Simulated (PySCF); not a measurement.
No⁸²⁺: ionisation energy

No⁸²⁺ [Ar] 3d2 (3F) → No⁸³⁺ [Ar] 3d1 (2D), as a difference of total energies. All numbers are calculated (PySCF 2.14, the spin-free X2C one-electron Hamiltonian (Gaussian nucleus), in an uncontracted even-tempered set (16 s from 31 bohr⁻², ratio 2.5; 13 p from 40 bohr⁻², ratio 2.5; 7 d from 40 bohr⁻², ratio 2.5; 4 f from 140 bohr⁻², ratio 2.7; 3 g from 210 bohr⁻², ratio 2.7)). Correlated levels: outer shells: [Ne] frozen; virtual orbitals above 40 to 60 times the deepest correlated orbital energy dropped. The calculations carry no spin-orbit coupling.

```json
{"method": "UHF", "ionisation energy (eV)": "11445.8"}
{"method": "LDA", "ionisation energy (eV)": "11441.0"}
{"method": "PBE0", "ionisation energy (eV)": "11444.7"}
{"method": "r2SCAN", "ionisation energy (eV)": "11447.6"}
{"method": "PBEsol", "ionisation energy (eV)": "11442.0"}
{"method": "B97-3", "ionisation energy (eV)": "11444.5"}
{"method": "MP2 (outer shells)", "ionisation energy (eV)": "11445.6"}
```

Task: Estimate what SCS-MP2 (outer shells) gives.

Result: 11445.5 eV, closest to MP2 (outer shells) among the rows shown.

Task: Estimate what PBE gives.

Result: 11443.8 eV, closest to B97-3 among the rows shown.

Spin-orbit coupling is strong in these open shells (close to jj coupling). The scalar numbers leave it out and a first-order estimate fails, so it can dominate the gap to the real levels.

Breit and QED terms and the two-electron picture change are absent.

For comparison: 11630 ± 170 eV (theoretical estimate listed by NIST; NIST Atomic Spectra Database, ionization energies).
